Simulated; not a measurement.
Isolated molecules relaxed with PBE0-D4/def2-TZVP; ΔE leaves out vibrations. CCSD(T)/CBS adds triple-zeta CCSD(T) − MP2 to the extrapolated MP2 energy (def2 sets, frozen cores). This one scheme is used for every species. DFT in def2-TZVPP. B3LYP here is the variant with VWN-RPA as its local correlation; programs differ in this. HSE06 is defined as in plane-wave codes. Each species was taken in one conformer, which may not be the lowest.

Reaction (formal exchange of groups at a B–C bond): `OBC#CO` + `FCCl` → `OBC(F)Cl` + `C#CO`

```csv
level,ΔE (kJ/mol),difference from CCSD(T)/CBS
revPBE-D4,58.7,5.9
PBE0-D4,58.5,5.7
B3LYP-D4,57.3,4.5
r2SCANh-D4,59.6,6.8
r2SCAN0-D4,58.9,6.1
ωB97X-V,52.2,-0.6
revPBE,65.0,12.2
HSE06,60.8,8.0
CAM-B3LYP,55.2,2.4
HF/def2-SVP,57.0,4.2
CCSD(T)/CBS,52.8,0
```

Largest T1 diagnostic among the species: 0.015.

The D4 term adds −3.7 kJ/mol with B3LYP and −1.9 kJ/mol with PBE0; it sums over pairs of atoms, weighted by their polarisabilities, and B3LYP, whose exchange is more repulsive, gets the larger term. Leaving LDA and LC-ωPBE aside and taking each functional with its dispersion term where it has one, the values, not all of them listed here, spread over 13.3 kJ/mol, from ωB97M-V to B97M-V. LDA lies −7.6 kJ/mol from PBE without D4.

CCSD(T)/CBS has its own doubt, a few kJ/mol and more with outer-core shells, so smaller differences from it don't rank the levels.

Wall times of runs on species here (5 to 8 atoms): revPBE-D4/def2-TZVPP single point (4 runs), 0.4 to 2.5 s each; CCSD(T)/def2-SVP single point (4 runs), 0.3 to 4.5 s each; B97M-V/def2-TZVPP single point (4 runs), 1.4 to 12 s each; PBE0-D4/def2-TZVP vibrational analysis (4 runs), 9.5 s to 2.3 min each. They ran on 2 to 4 threads of Arm Neoverse V1 or Arm Neoverse V2. The hosts were shared, so the times are rough. The program was a development build.
